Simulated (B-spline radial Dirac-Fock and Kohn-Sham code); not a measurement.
## Magnetic form factor of the 6d shell of Np⁺

System: neptunium as Np⁺, [Rn] 5f4 6d1 7s1.

Input of the calculation (task.json; shells as n, l, electrons):

```json
{"items": [{
  "Z": 93,
  "q": 1,
  "cfg": [[1, 0, 2], [2, 0, 2], [2, 1, 6], [3, 0, 2], [3, 1, 6], [3, 2, 10], [4, 0, 2], [4, 1, 6], [4, 2, 10], [4, 3, 14], [5, 0, 2], [5, 1, 6], [5, 2, 10], [5, 3, 4], [6, 0, 2], [6, 1, 6], [6, 2, 1], [7, 0, 1]],
  "A": 237,
  "rrms": 5.7436,
  "do": ["scatter"],
  "s": [0.0, 0.05, 0.1, 0.15, 0.2, 0.25, 0.3, 0.35, 0.4, 0.45, 0.5, 0.6, 0.7, 0.8, 0.9, 1.0, 1.1, 1.2, 1.4, 1.6, 1.8, 2.0, 2.5, 3.0, 3.5, 4.0, 5.0, 6.0],
  "pz": [0, 0.1, 0.15, 0.22, 0.32, 0.47, 0.68, 1.0, 1.5, 2.2, 3.2, 4.7, 6.8, 10.0, 15.0, 22.0, 32.0, 47.0, 69.0, 100.0, 150.0],
  "hv_scatter": [5000, 8047.8, 17479.3, 20000, 50000, 100000, 200000, 1000000]
}]}
```

Command: `python xray_run.py task.json out`

Level of theory: Dirac-Fock orbitals of the configuration average with a finite nucleus; a radial finite-basis atomic code. ⟨j_K⟩ is the integral of the 6d radial density with the spherical Bessel function j_K(4πsr), s = sin θ/λ.

```
s (Å⁻¹)     ⟨j0⟩     ⟨j2⟩     ⟨j4⟩
      0   1.0000   0.0000   0.0000
   0.05   0.8319   0.0645   0.0019
    0.1   0.4783   0.1769   0.0213
   0.15   0.1783   0.2254   0.0614
    0.2   0.0187   0.1978   0.0983
   0.25  -0.0341   0.1370   0.1142
    0.3  -0.0341   0.0782   0.1091
   0.35  -0.0171   0.0354   0.0912
    0.4   0.0000   0.0097   0.0690
   0.45   0.0115  -0.0028   0.0477
    0.5   0.0170  -0.0066   0.0300
    0.6   0.0155  -0.0022   0.0076
    0.7   0.0079   0.0047  -0.0009
    0.8   0.0015   0.0084  -0.0016
    0.9  -0.0017   0.0085   0.0006
      1  -0.0022   0.0066   0.0031
    1.1  -0.0013   0.0041   0.0047
    1.2   0.0001   0.0019   0.0053
    1.4   0.0022  -0.0004   0.0041
    1.6   0.0026  -0.0005   0.0020
```

Radial moments of the shell: ⟨r²⟩ = 10.01, ⟨r⁴⟩ = 172.3, ⟨r⁶⟩ = 4725 in powers of bohr.
